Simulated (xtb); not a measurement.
H4B (SMILES [BH4-]), charge -1, singlet, at a GFN2-xTB geometry, atoms displaced at random by about 0.06 Å a coordinate; GFN2-xTB (xtb).

This input is right and runs as meant.

Input for xtb:
```
$ xtb mol.xyz --gfn 2 --chrg -1 --uhf 0 --opt --json

# file mol.xyz
5

B      0.04669477     0.02916695    -0.04127197
H     -0.78428072    -0.89266383    -0.48495408
H      0.07964289    -0.28978583     1.20297006
H     -0.44004647     1.15339042    -0.09147118
H      1.17197882    -0.19565743    -0.62426822
```

It converges to -3.44923 Eh.

Edit:
```diff
-$ xtb mol.xyz --gfn 2 --chrg -1 --uhf 0 --opt --json
+$ xtb mol.xyz --gfn 3 --chrg -1 --uhf 0 --opt --json
```

**Question.** Predict the outcome of the edited job.

**Answer.** --gfn 3 names no method. The program accepts it and gives the same energy as the correct input, -3.44923 Eh, so here the slip does no harm.

Edit:
```diff
-$ xtb mol.xyz --gfn 2 --chrg -1 --uhf 0 --opt --json
+$ xtb mol.xyz --gfn 2 --chrg -1 --uhf 0 --opt --charge=0 --json
```

**Question.** Predict the outcome of the edited job.

**Answer.** An option is misspelt. The program ignores the option; the run is otherwise unchanged.

Edit:
```diff
-$ xtb mol.xyz --gfn 2 --chrg -1 --uhf 0 --opt --json
+$ xtb mol.xyz --gfn 2 --chrg -1 --uhf 0 --opt --cycles 2 --json
```

**Question.** What happens when this is run?

**Answer.** --cycles 2 stops the optimiser early. The run doesn't converge: `*** FAILED TO CONVERGE GEOMETRY OPTIMIZATION IN 2 ITERATIONS ***`.
